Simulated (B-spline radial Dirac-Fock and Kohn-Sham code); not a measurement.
## How the binding energies of Hs¹⁶⁺ add up

System: hassium as Hs¹⁶⁺, 1s2 2s2 2p6 3s2 3p6 3d10 4s2 4p6 4d10 4f14 5s2 5p6 5d10 5f6 6s2 6p6 (tabulated as the ground configuration, which this calculation does not bear out); nuclear rms radius 5.9666 fm (A = 269).

Method: relaxed Dirac-Fock hole states (ΔSCF) with Breit and QED corrections and a finite nucleus. Computed with an atomic code on a B-spline grid. Correlation energy is missing from these numbers. Energies are counted from the vacuum level.

All terms are in eV, carry their sign (relaxation lowers the binding energy) and add up to the binding energy; ⟨r⟩ is the mean radius of the orbital in the initial state.

```
subshell  −ε (Koopmans)  relaxation    Gaunt  retardation  self-energy  vacuum polarisation  binding energy  ⟨r⟩ (bohr)
       K       174833.9     -116.64  -950.70        92.31      -684.07               223.40        173398.2       0.011
      L1        35407.0      -65.97  -128.29        10.83      -126.91                41.45         35138.2       0.043
      L2        34363.6      -73.57  -211.99        16.34       -24.14                 8.97         34079.2       0.034
      L3        25526.9      -62.79  -119.47        31.40       -11.47                -1.11         25363.5       0.047
      M1         9753.1      -35.24   -27.62         2.56       -29.49                 9.96          9673.2       0.114
      M2         9264.6      -37.42   -44.31         2.62        -6.40                 2.40          9181.4       0.106
      M3         7129.6      -31.68   -24.36         6.74        -3.29                -0.37          7076.6       0.128
      M4         6382.3      -36.07   -18.99         1.99         1.59                -0.41          6330.4       0.110
      M5         6003.3      -34.37   -13.51         2.16         0.70                -0.37          5957.9       0.116
      N1         3031.3      -14.84    -7.11         0.67        -8.30                 2.83          3004.5       0.244
      N2         2797.0      -15.26   -11.41         0.62        -1.63                 0.67          2770.0       0.240
      N3         2190.3      -12.44    -5.62         1.75        -0.79                -0.14          2173.1       0.281
      N4         1827.0      -13.08    -3.64         0.31         0.53                -0.14          1811.0       0.273
      N5         1724.6      -12.34    -2.24         0.38         0.30                -0.13          1710.6       0.284
      N6         1247.8      -13.86    -0.46        -0.12         0.54                -0.11          1233.8       0.264
      N7         1218.5      -13.46     0.19        -0.10         0.43                -0.11          1205.5       0.269
      O1         1027.3       -4.70    -1.89         0.16        -2.38                 0.82          1019.3       0.486
      O2          921.9       -4.58    -2.98         0.14        -0.40                 0.18           914.2       0.495
      O3          749.3       -3.41    -1.35         0.47        -0.17                -0.05           744.8       0.570
      O4          590.1       -3.13    -0.68         0.05         0.19                -0.05           586.4       0.602
      O5          563.5       -2.86    -0.34         0.07         0.12                -0.05           560.5       0.624
    O6,7          377.2       -2.21     0.20        -0.04         0.14                -0.03           375.3       0.705
      P1          417.0       -0.77    -0.55         0.04        -0.72                 0.25           415.3       0.929
      P2          371.8       -0.75    -0.84         0.03        -0.11                 0.05           370.2       0.968
      P3          321.0       -0.48    -0.38         0.14        -0.04                -0.02           320.2       1.099
```

For the deepest level, K (1s), the Breit terms make up -0.495 % of the binding energy, QED -0.266 % and orbital relaxation -0.067 %.

Going to the tabulated ground configuration of the next ion removes an electron from O6,7 (5f), computed at 375.3 eV. NIST lists 371 ± 3 eV as the ionisation energy of this species (theoretical), -4.25 eV from the computed value. Where a p, d or f shell is open in either ion the computed value averages over both j values and all terms, while the table refers to the lowest levels; that difference holds spin-orbit splitting (largest in heavy or highly charged ions), term energies where several electrons share open shells, and correlation, and it can reach 10 % or more.
